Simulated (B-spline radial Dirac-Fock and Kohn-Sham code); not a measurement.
# Atomic SCF run for Ac

ΔSCF core binding energies without Breit or QED terms, calculated with a B-spline atomic structure program. Keys: rel is the Hamiltonian (dirac, or spin-free x2c and nr, where L3 and M5 stand for the whole 2p and 3d shells), method is hf or an exchange,correlation pair (spin-unpolarised, also for the hole states), nuc the nuclear model, radius_factor scales its radius, rmax is the box in bohr, h the logarithmic mesh step, order the B-spline order, points the quadrature points per cell, c_factor scales the speed of light, and damp, ndamp, maxit and tol steer the iteration. The run stops when the commutator error falls below 10·tol·max(1, Z/10), or the numerical noise floor, and the energy has settled to about 1e-8 Ha; the virial ratio is −V/T.

Input (task.json):

```json
{"items": [{"Z": 89, "q": 0, "cfg": [[1, 0, 2], [2, 0, 2], [2, 1, 6], [3, 0, 2], [3, 1, 6], [3, 2, 10], [4, 0, 2], [4, 1, 6], [4, 2, 10], [4, 3, 14], [5, 0, 2], [5, 1, 6], [5, 2, 10], [6, 0, 2], [6, 1, 6], [6, 2, 1], [7, 0, 2]], "A": 227, "rrms": 5.6697, "do": "settings", "holes": ["K", "L3", "M5"],
  "settings": [{"rel": "dirac", "method": "hf", "nuc": "fermi", "radius_factor": 2.0, "rmax": 45.0, "h": 0.3, "order": 8, "points": 10, "c_factor": 1.0, "maxit": 60, "damp": 0.5, "ndamp": 3, "tol": 1e-08}]}]}
```

Command: `python xray2_run.py task.json out`

Ground-state iterations:

```
iter   energy (Ha)        error
   1   -25737.70498367  3.14e+00
   2   -25739.33431865  1.51e-01
   3   -25739.47553369  5.72e-02
   4   -25739.49105601  2.37e-02
   5   -25739.49351128  4.38e-03
   6   -25739.49378334  8.96e-04
   7   -25739.49380217  2.73e-04
   8   -25739.49380574  6.17e-05
   9   -25739.49380596  1.98e-05
  10   -25739.49380599  5.52e-06
  11   -25739.49380599  5.10e-07
```

The ground state converged in 11 iterations, with total energy -25739.49381 Ha, virial ratio 1.83519 and highest orbital energy -4.71 eV. ΔSCF binding energies: K (1s) 107170.3 eV, L3 (2p3/2) 15930.7 eV, M5 (3d5/2) 3233.4 eV.
